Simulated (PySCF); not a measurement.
Work out the structure from these simulated measurements.

Elements present: C, H, N and Si. Monoisotopic mass: 161.0512 u.

| Property | Result |
| --- | --- |
| Rotational structure | rotational constants A, B, C: 2.873, 0.401, 0.370 GHz [GFN2-xTB] |
| Dipole | 1.43 D [PBE0/pcSseg-1] |
| 13C NMR | chemical shifts (computed TMS as zero) by class: 152.2 (1 C), 133.8 (1 C), 27.8 (1 C), -8.7 (1 C) ppm [GIAO PBE0/pcSseg-1] |
| 1H NMR | chemical shifts (computed TMS as zero) by class: 6.12 (1 H), 5.61 (1 H), 5.07 (2 H), 4.74 (3 H), 4.38 (2 H), 2.08 (3 H), 0.06 (2 H), -0.48 (1 H) ppm [GIAO PBE0/pcSseg-1] |
| NMR, other nuclei | isotropic shieldings of nuclei other than C and H, by class: 270 (1 N), 381 (1 Si), 397 (1 Si), 407 (1 Si) ppm [GIAO PBE0/pcSseg-1] |

Gas-phase values; electronic properties from PySCF, density fitting. Levels stand in brackets. Geometry: GFN2-xTB, one conformer, isolated molecule. GFN2-xTB frequencies show an imaginary mode (86i cm⁻¹), so this geometry is no minimum at that level. NMR values are class means; diastereotopic atoms form classes of their own.

Question: Which formula fits the mass and the elements?

Answer: C4H15NSi3 (calculated 161.0512). No other formula that holds each of these elements comes within 0.0003 u with a fitting electron parity and a possible valence count.

Question: Give a SMILES that accounts for the data.

Answer: Numbering: `[CH2:1]=[C:2]([CH3:3])[SiH2:4][CH2:5][SiH2:6][NH:7][SiH3:8]`. Its formula, C4H15NSi3, gives 1 degree of unsaturation: 0 rings and 1 π bond in the structure found. 4 carbons fall into 4 classes; from least to most shielded: fully substituted alkene carbon [C2] (152.2 ppm), terminal =CH2 carbon [C1] (133.8 ppm), allylic carbon [C3] (27.8 ppm), sp3 carbon bound to silicon [C5] (-8.7 ppm). Hydrogen classes from least to most shielded: 1 H on a terminal =CH2 carbon, C1 (6.12 ppm), 1 H on a terminal =CH2 carbon, C1 (5.61 ppm), 2 H on an SiH2 silicon, Si6 (5.07 ppm), 3 H on an SiH3 silicon, Si8 (4.74 ppm), 2 H on an SiH2 silicon, Si4 (4.38 ppm), 3 H on an allylic carbon, C3 (2.08 ppm), 2 H on an sp3 carbon bound to silicon, C5 (0.06 ppm), 1 H on a nitrogen bridging silicon atoms, N7 (-0.48 ppm). The other shieldings belong to: 270 ppm, nitrogen bridging silicon atoms [N7]; 381 ppm, SiH2 silicon [Si6]; 397 ppm, SiH2 silicon [Si4]; 407 ppm, SiH3 silicon [Si8]. The optimised geometry has point group C1 and is an asymmetric top. Structure: `C([SiH2]N[SiH3])[SiH2]C(C)=C`. Computed isomers that give other values at the same levels: `[SiH3]N([SiH3])[SiH2]CC1CC1` (13C chemical shifts (computed TMS as zero) by class: 22.7 (1 C), 8.1 (2 C), 6.8 (1 C) ppm); `C=CC[Si@@H](N)C[SiH2][SiH3]` (13C chemical shifts (computed TMS as zero) by class: 144.1 (1 C), 118.3 (1 C), 26.7 (1 C), -5.1 (1 C) ppm); `C[C@@H]1[SiH2]C[C@@H]1N([SiH3])[SiH3]` (13C chemical shifts (computed TMS as zero) by class: 54.0 (1 C), 29.0 (1 C), 19.4 (1 C), 11.7 (1 C) ppm). The assignments are read from this structure; whether some other isomer fits the data as well wasn't checked.

The values belong to the conformer `[CH2:1]=[C:2]([CH3:3])[SiH2:4][CH2:5][SiH2:6][NH:7][SiH3:8]`: C1–C2–Si4–C5 -3°, C2–Si4–C5–Si6 179°, Si4–C5–Si6–N7 60°, C5–Si6–N7–Si8 180°.

Cost: 4 timed runs behind this (PBE0/pcSseg-1 NMR shielding; inputs of 23 atoms) needed 93 s to 3.4 min of wall time each, on one thread of Arm Neoverse N1 or Intel Xeon at 2.5 GHz. The hosts were shared with other jobs.
